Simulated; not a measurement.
Program: an electronic-structure code. Geometries: PBE0-D4/def2-TZVP. ΔE: electronic, gas phase. CCSD(T)/CBS is the MP2 limit (def2-TZVPP, def2-QZVPP) plus CCSD(T) − MP2 in def2-TZVPP, frozen cores. DFT in def2-TZVPP. For Sc outer-core shells are correlated without core-valence functions, which leaves a few kJ/mol of doubt a bond. Scalar relativity is left out up to krypton. One conformer a species, not always the lowest.

Reaction (redistribution): `[CH3][Sc]([NH2])[NH2]` + `C[N](C)[ZnH]` → `C[N](C)[Sc]([NH2])[NH2]` + `[CH3][ZnH]`

`[CH3][Sc]([NH2])[NH2]`:

```xyz
11

C    -1.189   -0.012   -1.522
Sc    0.168    0.003    0.217
N     1.064   -1.679    0.777
N     0.480    1.695    1.207
H    -1.949    0.778   -1.475
H    -1.726   -0.964   -1.631
H    -0.642    0.141   -2.464
H     1.706   -1.804    1.550
H     0.954   -2.583    0.334
H     0.057    2.591    0.993
H     1.076    1.834    2.014
```

`C[N](C)[ZnH]`:

Cartesian coordinates in Å:
```
C -0.663 -1.023 -0.502
N 0.232 0.010 -0.059
C -0.424 0.976 0.778
Zn 1.990 0.085 -0.505
H -0.152 -1.751 -1.138
H -1.101 -1.579 0.343
H -1.506 -0.615 -1.085
H -0.851 0.514 1.683
H 0.267 1.756 1.108
H -1.256 1.477 0.255
H 3.463 0.148 -0.878
```

`C[N](C)[Sc]([NH2])[NH2]`:

Cartesian coordinates in Å:
```
C 1.904 -0.180 -0.673
N 0.790 -0.138 0.235
C 1.195 -0.361 1.598
Sc -1.092 0.190 -0.326
N -2.550 0.224 1.041
N -1.521 0.486 -2.255
H 1.576 -0.008 -1.705
H 2.661 0.588 -0.441
H 2.421 -1.153 -0.655
H 0.333 -0.325 2.274
H 1.914 0.397 1.948
H 1.674 -1.344 1.734
H -3.533 0.382 0.858
H -2.458 0.089 2.041
H -2.441 0.660 -2.641
H -0.873 0.492 -3.034
```

`[CH3][ZnH]`:

```xyz
6

C     0.484   -0.517    0.018
Zn   -0.843    0.900   -0.032
H     1.475   -0.137   -0.243
H     0.548   -0.959    1.016
H     0.234   -1.314   -0.686
H    -1.898    2.027   -0.073
```

| level | ΔE (kJ/mol) | difference from CCSD(T)/CBS |
| --- | --- | --- |
| BLYP-D4 | -97.4 | -4.2 |
| r2SCANh-D4 | -94.2 | -1.0 |
| PBE-QIDH | -94.1 | -0.9 |
| RPA@PBE/def2-TZVPP | -95.7 | -2.5 |
| HF/def2-SVP | -90.0 | 3.2 |
| CCSD/def2-SVP | -100.2 | -7.0 |
| CCSD(T)/def2-SVP | -103.4 | -10.2 |
| MP2/def2-TZVPP | -97.5 | -4.3 |
| SCS-MP2/def2-TZVPP | -95.0 | -1.8 |
| HF/def2-QZVPP | -83.4 | 9.8 |
| CCSD(T)/CBS | -93.2 | 0 |

Largest T1 diagnostic among the species: 0.015.

Leaving LDA and LC-ωPBE aside and taking each functional with its dispersion term where it has one, the values, not all of them listed here, spread over 5.7 kJ/mol, from BLYP-D4 to ωB97X-V. At CCSD(T), def2-SVP lies −10.2 kJ/mol from the extrapolated value and def2-TZVPP −2.1 kJ/mol. In def2-TZVPP, CCSD(T) changes the Hartree–Fock value by −10.2 kJ/mol (the triples alone add −2.7 kJ/mol) and MP2 changes it by −12.3 kJ/mol.

CCSD(T)/CBS has its own doubt, a few kJ/mol and more with outer-core shells, so smaller differences from it don't rank the levels.

Wall-clock times of runs on species here (6 to 16 atoms): BLYP-D4/def2-TZVPP single point (4 runs), 0.85 to 18 s each on 2 to 4 threads, plus one NVIDIA H100 GPU for one of the runs; PBE0-D4/def2-TZVPP single point (4 runs), 1 to 7.5 s each on 2 to 4 threads, plus one NVIDIA H100 GPU for one of the runs; CCSD(T)/def2-SVP single point (2 runs), 6 to 9 s each on 2 to 4 threads, plus one NVIDIA H100 GPU for one of the runs; wB97X-V/def2-TZVPP single point (4 runs), 2.5 to 13 s each on 2 to 4 threads, plus one NVIDIA H100 GPU for one of the runs; PBE0-D4/def2-TZVP relaxation (4 runs), 3.7 to 36 s each on 2 to 4 threads, plus one NVIDIA H100 GPU for one of the runs; PBE0-D4/def2-TZVP vibrational analysis (4 runs), 20 s to 4.5 min each on 2 to 4 threads, plus one NVIDIA H100 GPU for one of the runs. They ran on AMD EPYC 7R13 or Arm Neoverse V2. The hosts and some GPUs were shared with other jobs. The program was a development build.
